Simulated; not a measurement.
Reaction (redistribution): `[NH2][Sn]([F])([Cl])[Cl]` + `C[SiH](F)[SiH2]N` → `[NH2][Sn]([NH2])([Cl])[Cl]` + `C[SiH](F)[SiH2]F`

Gas-phase electronic energies from the program, PBE0-D4/def2-TZVP geometries. CBS: MP2 limit from def2 TZ/QZ plus the TZ coupled-cluster correction, frozen cores. Functionals use def2-TZVPP. Elements past krypton have def2 core potentials. For Sn outer-core shells are correlated without core-valence functions, which leaves a few kJ/mol of doubt a bond. One conformer a species, not always the lowest.

`[NH2][Sn]([F])([Cl])[Cl]`:

```xyz
7

N     0.661   -0.404   -1.134
Sn   -0.118    0.200    0.593
F     1.282    0.515    1.834
Cl   -1.205    2.212    0.408
Cl   -1.426   -1.406    1.582
H     0.438    0.223   -1.898
H     0.367   -1.340   -1.385
```

`C[SiH](F)[SiH2]N`:

Cartesian coordinates in Å:
```
C 1.226 1.420 0.590
Si 0.443 0.718 -0.949
F 1.598 0.475 -2.048
Si -0.655 -1.316 -0.527
N -1.568 -1.096 0.925
H 1.938 0.720 1.033
H 0.453 1.642 1.332
H 1.753 2.350 0.367
H -0.493 1.722 -1.529
H -1.630 -1.646 -1.602
H 0.348 -2.427 -0.497
H -2.320 -1.734 1.133
H -1.094 -0.828 1.773
```

`[NH2][Sn]([NH2])([Cl])[Cl]`:

Z-matrix (Å, degrees):
```
Sn
N 1 1.996
Cl 1 2.321 2 115.9
N 1 1.996 2 109.2 3 117.9
Cl 1 2.322 2 104.7 3 -117.3
H 2 1.012 1 112.8 3 75.3
H 2 1.013 1 113.4 3 -48.7
H 4 1.012 1 112.8 2 -167.1
H 4 1.013 1 113.4 2 68.9
```

`C[SiH](F)[SiH2]F`:

```xyz
11

C     1.734    0.010    0.013
Si    0.090    0.290   -0.806
F    -0.036   -0.667   -2.096
Si   -1.709   -0.242    0.619
F    -1.564    0.658    1.947
H     1.846   -1.028    0.334
H     2.554    0.253   -0.667
H     1.820    0.650    0.895
H    -0.020    1.693   -1.290
H    -3.034    0.052    0.013
H    -1.680   -1.670    1.037
```

| species | revPBE energy (Eh) |
| --- | --- |
| `[NH2][Sn]([F])([Cl])[Cl]` | -1290.55789 |
| `C[SiH](F)[SiH2]N` | -776.51058 |
| `[NH2][Sn]([NH2])([Cl])[Cl]` | -1246.64886 |
| `C[SiH](F)[SiH2]F` | -820.43306 |

Task: Work out ΔE.

Result: ΔE = (-1246.64886) + (-820.43306) − (-1290.55789) − (-776.51058) = -0.01345 Eh = -35.3 kJ/mol. CCSD(T)/CBS gives -43.2 kJ/mol.

Largest T1 diagnostic among the species: 0.012.

Leaving LDA and LC-ωPBE aside and taking each functional with its dispersion term where it has one, the values, not all of them listed here, spread over 10.3 kJ/mol, from PBE-QIDH to revPBE-D4. At CCSD(T), def2-SVP lies +9.2 kJ/mol from the extrapolated value and def2-TZVPP −3.8 kJ/mol. From BLYP to BHLYP (50 % exact exchange), in def2-TZVPP and without D4, ΔE moves by −4.3 kJ/mol.

Wall times of runs on species here (7 to 13 atoms): revPBE-D4/def2-TZVPP single point (4 runs), 1.9 to 7 s each; LC-wPBE/def2-TZVPP single point (3 runs), 2.7 to 12 s each; PBE0-D4/def2-TZVPP single point (4 runs), 2.9 to 14 s each; CCSD(T)/def2-SVP single point (4 runs), 4.8 to 21 s each; PBE0-D4/def2-TZVP vibrational analysis (4 runs), 2.1 to 8.9 min each; CCSD(T)/def2-TZVPP single point (4 runs), 2.7 to 8.1 min each. They ran on 4 threads of AMD EPYC or Arm Neoverse V1 (where recorded). Some hosts were shared with other jobs. The program was a development build.
